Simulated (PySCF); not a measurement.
C₈H₂₀P (charge +1).
SMILES with atom numbers: `[CH3:1][CH2:2][CH2:3][CH2:4][P@@H+:5]([CH3:6])[CH2:7][CH2:8][CH3:9]` (hydrogens: H10, H11, H12 on C1; H13, H14 on C2; H15, H16 on C3; H17, H18 on C4; H19 on P5; H20, H21, H22 on C6; H23, H24 on C7; H25, H26 on C8; H27, H28, H29 on C9)

All values: PBE0/pcSseg-1 (PySCF, non-relativistic), on one gas-phase PBE0-D3(BJ)/def2-SVP geometry that isn't relaxed in the solvent. The solvent is an IEF-PCM continuum (cavity from Bondi-type radii × 1.2). Specific hydrogen bonds and non-electrostatic terms are outside this model.

Gas phase at PBE0/pcSseg-1: HOMO -12.76 eV, LUMO -3.61 eV.

Problem. What does the continuum do to the energy and the frontier levels at PBE0/pcSseg-1 in chloroform and tetrahydrofuran?

Solution. 
```json
{"solvent": "chloroform", "ε": "4.711", "E(solvent) − E(gas) (kcal/mol)": "-40.94", "polarisation term (kcal/mol)": "-41.94", "distortion of the solute (kcal/mol)": "1.00", "HOMO (eV)": "-9.92", "LUMO (eV)": "-0.27"}
{"solvent": "tetrahydrofuran", "ε": "7.426", "E(solvent) − E(gas) (kcal/mol)": "-45.21", "polarisation term (kcal/mol)": "-46.55", "distortion of the solute (kcal/mol)": "1.34", "HOMO (eV)": "-9.64", "LUMO (eV)": "0.08"}
```

The first energy column is the sum of the next two and covers electrostatics alone. From chloroform to tetrahydrofuran the lowering changes by a factor 1.10, Born's factor 1 − 1/ε by 1.10 and ε itself by 1.6.

Problem. Which radius a makes Born's formula ΔE = −(q²/2a)(1 − 1/ε) give the value in tetrahydrofuran?

Solution. a = q²(1 − 1/ε)/(2|ΔE|) = 3.18 Å, with q = +1 e and |ΔE| = 0.0720 Eh; the farthest nucleus lies 4.55 Å from the centroid of the nuclei. The formula assumes a point charge at the centre of a sphere.

Problem. Which Mulliken charges (PBE0/pcSseg-1) respond most in chloroform (means over atoms taken as equivalent)?

Solution. 
| atoms | environment | gas (e) | solvent (e) | change |
| --- | --- | --- | --- | --- |
| P5 | phosphonium phosphorus | +0.435 | +0.482 | +0.047 |
| H26 | methylene hydrogen | +0.173 | +0.158 | -0.015 |
| C2 | chain CH2 carbon | -0.329 | -0.316 | +0.013 |
| H15 | methylene hydrogen | +0.170 | +0.157 | -0.013 |
| H13 | methylene hydrogen | +0.128 | +0.141 | +0.013 |
| C1 | methyl carbon | -0.262 | -0.273 | -0.011 |

Time and hardware: 3 timed runs behind this (PBE0/pcSseg-1 NMR shielding; inputs of 29 atoms) took 66 to 75 s of wall time each, on one thread of AMD EPYC 7R43. The hosts were shared with other jobs.
